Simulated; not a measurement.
`CO[SiH](F)Cl`. The species carries charge 0 and has multiplicity 1.

| atom | x (Å) | y (Å) | z (Å) |
| --- | --- | --- | --- |
| C1 | 1.2839 | -0.2684 | -0.4918 |
| O2 | -0.0952 | -0.5849 | -0.5014 |
| Si3 | -1.2833 | 0.1413 | 0.3051 |
| F4 | -1.5126 | 1.6201 | -0.2257 |
| Cl5 | -0.8245 | 0.3150 | 2.2858 |
| H6 | 1.8088 | -1.0501 | -1.0407 |
| H7 | 1.4648 | 0.6926 | -0.9800 |
| H8 | 1.6700 | -0.2303 | 0.5305 |
| H9 | -2.5119 | -0.6353 | 0.1182 |

(1) List the harmonic frequencies (cm⁻¹, unscaled) at PBE0-D4/def2-TZVP. (An estimate is asked.)

(2) Is this a minimum?

(3) Give the ideal-gas thermochemistry at 298.15 K and 1 bar (rigid rotor, harmonic oscillator; point group C1, symmetry number 1).

(4) And at 400, 500, 600, 800 and 1000 K?

Results:

(1) The program gave: 67, 82, 147, 247, 297, 410, 553, 769, 823, 847, 933, 1166, 1184, 1223, 1483, 1497, 1500, 2327, 3042, 3114, 3143.

(2) Yes, all 21 modes are real.

(3) Zero-point energy 148.7 kJ/mol; H(298) − E = 169.0 kJ/mol; entropy 350.5 J/(mol·K), of which translation 168.0, rotation 114.2, vibration 68.3; G(298) − E = 64.5 kJ/mol. Modes under 100 cm⁻¹ are hindered rotations or soft bends, so the harmonic entropy is rough.

(4) 
```json
{"T (K)": "400", "H − E (kJ/mol)": "179.6", "S (J/mol/K)": "381.1", "G − E (kJ/mol)": "27.2"}
{"T (K)": "500", "H − E (kJ/mol)": "191.6", "S (J/mol/K)": "407.8", "G − E (kJ/mol)": "-12.3"}
{"T (K)": "600", "H − E (kJ/mol)": "204.8", "S (J/mol/K)": "431.8", "G − E (kJ/mol)": "-54.3"}
{"T (K)": "800", "H − E (kJ/mol)": "234.0", "S (J/mol/K)": "473.8", "G − E (kJ/mol)": "-145.0"}
{"T (K)": "1000", "H − E (kJ/mol)": "266.2", "S (J/mol/K)": "509.5", "G − E (kJ/mol)": "-243.4"}
```

Wall times of runs on this molecule (9 atoms): PBE0-D4/def2-TZVP relaxation, 12 s; PBE0-D4/def2-TZVP vibrational analysis, 58 s. They ran on 4 threads of Intel Xeon 6975P-C. The hosts were shared, and the program was a development build.
